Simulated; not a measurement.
**MP2, SCS-MP2 and SOS-MP2 from spin components**

System: CH6BClOSi (SMILES COB([SiH3])Cl), singlet, geometry from GFN2-xTB. Level: MP2/pcseg-0. Sums are taken with unrounded values, so a last digit can differ.

Here is a job for the program.
Input:
```yaml
crystal:
  periodic: [false, false, false]
  atoms:
    - {symbol: B, position_ang: [0.08893790, -0.16038830, 0.10350785]}
    - {symbol: Cl, position_ang: [0.63402557, -0.79770754, 1.63943254]}
    - {symbol: O, position_ang: [0.29638456, -1.01120851, -0.89835390]}
    - {symbol: C, position_ang: [-0.02616945, -0.80374588, -2.24973581]}
    - {symbol: H, position_ang: [-0.48828634, 0.17413047, -2.41067897]}
    - {symbol: H, position_ang: [0.89069907, -0.87713262, -2.83799215]}
    - {symbol: H, position_ang: [-0.71450495, -1.59067751, -2.56439732]}
    - {symbol: Si, position_ang: [-0.73006793, 1.64837664, 0.01565362]}
    - {symbol: H, position_ang: [-0.80960340, 2.32343032, 1.30957594]}
    - {symbol: H, position_ang: [-2.09707569, 1.61738476, -0.53022064]}
    - {symbol: H, position_ang: [0.00253838, 2.55070469, -0.88808390]}
basis:
  gaussian:
    orbitals: pcseg-0.json
magnetization: {spin_polarized: false}
correlation: {method: mp2}
```
The basis file holds pcseg-0 in the JSON format of the Basis Set Exchange.

It gave an SCF energy of -888.008530 Eh, a same-spin correlation energy of -0.082073 Eh and an opposite-spin one of -0.288124 Eh.

### Question
Work out the MP2, SCS-MP2 (6/5 and 1/3) and SOS-MP2 (1.3 and 0) correlation and total energies.

### Answer
MP2: -0.288124 + (-0.082073) = -0.370197 Eh, total -888.378727 Eh, as the program printed. SCS-MP2: 1.2 × (-0.288124) + (-0.082073)/3 = -0.373106 Eh, total -888.381636 Eh. SOS-MP2: 1.3 × (-0.288124) = -0.374561 Eh, total -888.383091 Eh. Opposite spins carry 78 % of the MP2 correlation; same-spin pairs are already kept apart by exchange.
